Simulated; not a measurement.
Calculated with an electronic-structure code (gas phase, PBE0-D4/def2-TZVP geometries, no zero-point term in ΔE). CBS: MP2 limit from def2 TZ/QZ plus the TZ coupled-cluster correction, frozen cores. Functionals use def2-TZVPP. B3LYP here is the variant with VWN-RPA as its local correlation; programs differ in this. HSE06 is defined as in plane-wave codes. def2 core potentials past Kr. For Ga, I, In outer-core shells are correlated without core-valence functions, which leaves a few kJ/mol of doubt a bond. Scalar relativity is left out up to krypton. One conformer a species, not always the lowest. Close contacts that the SMILES don't draw, and that count in the energies: Ga···S 2.62 Å in `S[CH2][GaH2]`; S···Ga 2.77 Å in `[F][GaH][CH2]S`.

`[F][In]([F])[I]` + `S[CH2][GaH2]` → `[F][InH][I]` + `[F][GaH][CH2]S`  (redistribution)

`[F][In]([F])[I]`:

Cartesian coordinates in Å:
```
F 0.061 -1.511 -1.296
In 0.089 -0.059 -0.028
F 1.854 0.243 0.685
I -2.005 1.327 0.640
```

`S[CH2][GaH2]`:

Z-matrix (Å, degrees):
```
C
Ga 1 1.974
S 1 1.841 2 86.7
H 1 1.086 2 123.6 3 -112.7
H 1 1.089 2 115.8 3 105.7
H 2 1.566 1 117.0 3 84.2
H 2 1.562 1 117.8 3 -90.7
H 3 1.343 1 97.2 2 -79.3
```

`[F][InH][I]`:

Cartesian coordinates in Å:
```
F 1.435 -0.955 0.824
In 0.149 0.146 -0.133
I -2.312 -0.518 0.513
H 0.728 1.328 -1.203
```

`[F][GaH][CH2]S`:

Cartesian coordinates in Å:
```
F -0.206 1.761 -1.840
Ga 0.170 1.155 -0.228
C 0.492 -0.771 -0.175
S -1.215 -1.171 0.364
H 0.037 2.172 0.939
H 1.231 -1.217 0.485
H 0.588 -1.189 -1.176
H -1.099 -0.740 1.632
```

```json
{"level": "LDA (SPW92)", "ΔE (kJ/mol)": "-59.9", "difference from CCSD(T)/CBS": "-8.6"}
{"level": "PBE-D4", "ΔE (kJ/mol)": "-52.7", "difference from CCSD(T)/CBS": "-1.4"}
{"level": "r2SCAN-D4", "ΔE (kJ/mol)": "-55.8", "difference from CCSD(T)/CBS": "-4.5"}
{"level": "B97M-V", "ΔE (kJ/mol)": "-51.2", "difference from CCSD(T)/CBS": "0.1"}
{"level": "r2SCAN0-D4", "ΔE (kJ/mol)": "-60.0", "difference from CCSD(T)/CBS": "-8.7"}
{"level": "HSE06-D4", "ΔE (kJ/mol)": "-57.2", "difference from CCSD(T)/CBS": "-5.9"}
{"level": "BHLYP-D4", "ΔE (kJ/mol)": "-62.3", "difference from CCSD(T)/CBS": "-11.0"}
{"level": "B3LYP", "ΔE (kJ/mol)": "-60.0", "difference from CCSD(T)/CBS": "-8.7"}
{"level": "r2SCANh", "ΔE (kJ/mol)": "-57.8", "difference from CCSD(T)/CBS": "-6.5"}
{"level": "BHLYP", "ΔE (kJ/mol)": "-63.7", "difference from CCSD(T)/CBS": "-12.4"}
{"level": "CCSD/def2-SVP", "ΔE (kJ/mol)": "-62.0", "difference from CCSD(T)/CBS": "-10.7"}
{"level": "CCSD(T)/def2-SVP", "ΔE (kJ/mol)": "-60.3", "difference from CCSD(T)/CBS": "-9.0"}
{"level": "SCS-MP2/def2-TZVPP", "ΔE (kJ/mol)": "-60.0", "difference from CCSD(T)/CBS": "-8.7"}
{"level": "MP2/def2-QZVPP", "ΔE (kJ/mol)": "-54.6", "difference from CCSD(T)/CBS": "-3.3"}
{"level": "SCS-MP2/def2-QZVPP", "ΔE (kJ/mol)": "-55.7", "difference from CCSD(T)/CBS": "-4.4"}
{"level": "CCSD/CBS(def2)", "ΔE (kJ/mol)": "-54.1", "difference from CCSD(T)/CBS": "-2.8"}
{"level": "CCSD(T)/CBS", "ΔE (kJ/mol)": "-51.3", "difference from CCSD(T)/CBS": "0"}
```

Largest T1 diagnostic among the species: 0.015.

At CCSD(T), def2-SVP lies −9.0 kJ/mol from the extrapolated value and def2-TZVPP −7.6 kJ/mol. Leaving LDA and LC-ωPBE aside and taking each functional with its dispersion term where it has one, the values, not all of them listed here, spread over 12.0 kJ/mol, from BHLYP-D4 to revPBE-D4. LDA lies −6.4 kJ/mol from PBE without D4. From r2SCAN to r2SCAN0 (25 % exact exchange), in def2-TZVPP and without D4, ΔE moves by −4.3 kJ/mol.

CCSD(T)/CBS has its own doubt, a few kJ/mol and more with outer-core shells, so smaller differences from it don't rank the levels.

Wall times of runs on species here (4 to 8 atoms): revPBE-D4/def2-TZVPP single point (4 runs), 0.8 to 2.2 s each on 2 to 4 threads; CCSD(T)/def2-SVP single point (4 runs), 1.4 to 4.2 s each on 2 to 4 threads; HSE06-D4/def2-TZVPP single point, 2.8 s on 2 threads; r2SCAN0-D4/def2-TZVPP single point (4 runs), 1.9 to 5.5 s each on 2 to 4 threads; MP2/def2-QZVPP single point (4 runs), 4.4 to 20 s each on 2 to 4 threads; PBE0-D4/def2-TZVP vibrational analysis (4 runs), 23 to 93 s each on 2 to 4 threads. They ran on various Arm Neoverse and Intel Xeon processors (where recorded). Some hosts were shared, so the times are rough. The program was a development build.
